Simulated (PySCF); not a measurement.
**Nuclear repulsion and electron count by hand**

System: CaF₂, singlet, geometry from GFN2-xTB (such geometries of metal compounds can be far from the true shape). Level: B3LYP5/6-31G** run with PySCF. Sums are taken with unrounded values, so a last digit can differ.

Coordinates (Å):

```
atom         x         y         z
----  --------  --------  --------
Ca1    0.48464  -0.07970  -0.18177
F2    -0.72535   1.23564  -0.79919
F3    -0.35162  -1.05853   1.20312
```

**Question.** Work out the nuclear repulsion energy and the numbers of alpha and beta electrons.

**Answer.** In atomic units each pair adds Z_i Z_j / r_ij, with r in bohr (1 bohr = 0.529177 Å).
| pair | r (Å) | r (bohr) | Z_i Z_j | term (Eh) |
|---|---|---|---|---|
| Ca1-F2 | 1.8909 | 3.5732 | 180 | 50.3747 |
| Ca1-F3 | 1.8909 | 3.5732 | 180 | 50.3747 |
| F2-F3 | 3.0679 | 5.7975 | 81 | 13.9715 |
The sum is 114.7209 Eh; PySCF gives 114.7209 Eh. The atomic numbers add up to 38, so at charge +0 there are 38 electrons; multiplicity 1 means 0 unpaired, so 19 alpha and 19 beta.
